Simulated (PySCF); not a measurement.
trans-PdH2(CNMe)2, C4H8N2Pd (singlet state).
Structure used (PBE0-D3(BJ)/def2-SVP), in Å, numbered top down from 1:
```xyz
15
C4H8N2Pd angstrom
Pd     0.0050   -0.0054    0.0020
H      1.6380   -0.0089   -0.0047
C      0.0074    1.9233   -0.0058
N      0.0069    3.0909   -0.0120
C      0.0006    4.4937   -0.0214
H      0.8231    4.8739   -0.6455
H      0.1318    4.8758    1.0018
H     -0.9539    4.8694   -0.4194
H     -1.6272   -0.0017    0.0095
C     -0.0010   -1.9332    0.0094
N     -0.0066   -3.1009    0.0160
C     -0.0121   -4.5036    0.0283
H     -0.0767   -4.8871   -1.0007
H     -0.8781   -4.8764    0.5954
H      0.9099   -4.8858    0.4910
```

Computed, not measured: PySCF 2.14.0, PBE0-D3(BJ)/def2-SVP geometry optimisation, gas phase, def2 core potentials past Kr.

Task: Which atoms are bound to Pd1, and at what distances?

Result: 4 atoms: H9 1.632 Å, H2 1.633 Å, C10 1.928 Å, C3 1.929 Å. The nearest atom not counted as bound is N11, at 3.10 Å (others tie with it).

Task: List the angles at Pd1.

Result: 
| angle | degrees | distance of the outer atoms (Å) |
| --- | --- | --- |
| H2–Pd1–H9 | 180.0 | 3.27 |
| C3–Pd1–C10 | 179.9 | 3.86 |
| H2–Pd1–C10 | 90.1 | 2.53 |
| H2–Pd1–C3 | 90.1 | 2.53 |
| H9–Pd1–C10 | 89.9 | 2.52 |
| C3–Pd1–H9 | 89.9 | 2.53 |

Task: What is the shape at Pd1?

Result: Square planar: angles from 89.9° to 180.0°; τ4 = (360° − α − β)/141° = 0.00 with α and β the two widest (0 for a square, 1 for a tetrahedron).

Task: What are the other bond lengths?

Result: C3–N4, C10–N11 1.168 Å; N4–C5, N11–C12 1.403 Å; C5–H6 and 5 like bonds 1.100 Å.

Task: Give some angles away from the centre.

Result: Pd1–C3–N4 179.9°, C3–N4–C5 179.8°.

Point group: near C2h, missed by 0.16 Å at most; the miss may be what the optimiser left on a soft mode. Charge 0, singlet. PBE0-D3(BJ)/def2-SVP frequencies: not computed here.

Run time: the PBE0-D3(BJ)/def2-SVP geometry optimisation behind this (15 atoms in its input) took 3 min of wall time on one thread of Arm Neoverse N1, with a peak memory of 0.58 GiB. The host was shared, so the time is rough.
